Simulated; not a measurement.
## Redistribution: C3H7I + C2H4FI → C3H6I2 + C2H5F

Species: C3H7I `CCCI`, singlet; C2H4FI `CC(F)I`, singlet; C3H6I2 `CC(I)CI`, singlet; C2H5F `CCF`, singlet. The partners trade H for I; both sit on C, so the bond types are kept.

Shapes, held fixed at every level: PBE0-D4/def2-TZVP. Flexible molecules stand in one conformer, not always the lowest. Programs: an electronic-structure code. Electronic energies: no zero-point or thermal term.

```json
{"level": "HF/def2-TZVPP", "kind": "Hartree–Fock", "ΔE (kJ/mol)": "-9.4", "less CCSD(T)/def2-TZVPP": "+4.1"}
{"level": "PBE-D4/def2-TZVPP", "kind": "GGA", "ΔE (kJ/mol)": "-6.7", "less CCSD(T)/def2-TZVPP": "+6.8"}
{"level": "r2SCAN-D4/def2-TZVPP", "kind": "meta-GGA", "ΔE (kJ/mol)": "-6.0", "less CCSD(T)/def2-TZVPP": "+7.5"}
{"level": "B3LYP-D4/def2-TZVPP", "kind": "global hybrid", "ΔE (kJ/mol)": "-10.4", "less CCSD(T)/def2-TZVPP": "+3.1"}
{"level": "wB97M-V/def2-TZVPP", "kind": "range-separated hybrid", "ΔE (kJ/mol)": "-7.6", "less CCSD(T)/def2-TZVPP": "+5.9"}
{"level": "MP2/def2-TZVPP", "kind": "perturbation theory", "ΔE (kJ/mol)": "-18.5", "less CCSD(T)/def2-TZVPP": "-5.0"}
{"level": "CCSD(T)/def2-TZVPP", "kind": "coupled cluster or CI", "ΔE (kJ/mol)": "-13.5", "less CCSD(T)/def2-TZVPP": "0.0"}
```

The highest level, CCSD(T)/def2-TZVPP, gives ΔE = -13.5 kJ/mol; the levels span -18.5 to -6.0. The column of differences is taken from that level and isn't an error. No measured value is set beside it here. For atoms past krypton def2 sets carry core potentials with scalar relativity. Correlated rows may include outer-core shells of I, which these sets cover unevenly.

Timing: 24 timed runs behind this (inputs of 8 to 11 atoms) took 1.6 s to 3.1 min of wall time each (median 7.3 s), on 1 to 4 threads of various AMD EPYC and Arm Neoverse processors (where recorded), plus one NVIDIA H100 GPU for 6 of the runs. Some hosts and some GPUs were shared, and the program was a development build.
